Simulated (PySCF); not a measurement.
Predicted microwave data (PBE0-D3(BJ)/def2-SVP geometry optimisation, gas phase in PySCF) for one isomer of C6H6O3:

| Quantity | Value |
| --- | --- |
| Rotational constants | A = 3125, B = 1301, C = 924.0 MHz |
| Dipole components | \|μa\| = 4.30 D, \|μb\| = 1.93 D, \|μc\| = 0.00 D |
| Inertial defect | -3.25 u·Å² |
| κ | -0.66 |

Task: Which structure is it? (One computed conformer of each.)
A. `[CH3:1][O:2][C:3](=[O:4])[c:5]1[cH:6][cH:7][o:8][cH:9]1` with C1–O2–C3–O4 0°, O2–C3–C5–C6 1°
B. `[CH3:1][C:2](=[O:3])[O:4][c:5]1[cH:6][cH:7][cH:8][o:9]1` with C1–C2–O4–C5 179°, C2–O4–C5–C6 0°
C. `[CH3:1][O:2][c:3]1[cH:4][cH:5][o:6][c:7](=[O:8])[cH:9]1` with C1–O2–C3–C4 180°
D. `[CH3:1][O:2][C:3](=[O:4])[c:5]1[cH:6][cH:7][cH:8][o:9]1` with C1–O2–C3–O4 0°, O2–C3–C5–C6 180° (methyl 2-furoate)

Result: C. It is COc1ccoc(=O)c1, an asymmetric top, point group Cs. The candidates at the same level (rigid rotor, commonest isotopes):

```
        SMILES  A (MHz)  B (MHz)  C (MHz)  μa (D)  μb (D)  μc (D)  Δ (u·Å²)  point group                        rotor
COc1ccoc(=O)c1     3125     1301    924.0    4.30    1.93    0.00     -3.25           Cs               asymmetric top
CC(=O)Oc1ccco1     5004     1051    873.0    0.37    1.20    0.06     -3.17      near Cs  near-prolate asymmetric top
COC(=O)c1ccoc1     4699     1034    852.2    0.14    1.96    0.00     -3.21            –  near-prolate asymmetric top
COC(=O)c1ccco1     4589     1095    888.9    1.07    1.37    0.00     -3.20           Cs               asymmetric top
```

`CC(=O)Oc1ccco1` has A 60 % too high; `COC(=O)c1ccco1` has A 47 % too high; `COC(=O)c1ccoc1` has A 50 % too high. In the right answer the mirror of this Cs structure is the ab plane, so μc vanishes by symmetry (the 0.01 D computed is a residue). No structure here is proved a minimum.

Timing: 4 timed runs behind this (PBE0-D3(BJ)/def2-SVP geometry optimisation; inputs of 15 atoms) took 73 s to 4 min of wall time each, on one thread of Arm Neoverse V1 (where recorded). Some hosts were shared with other jobs, which can slow a run.
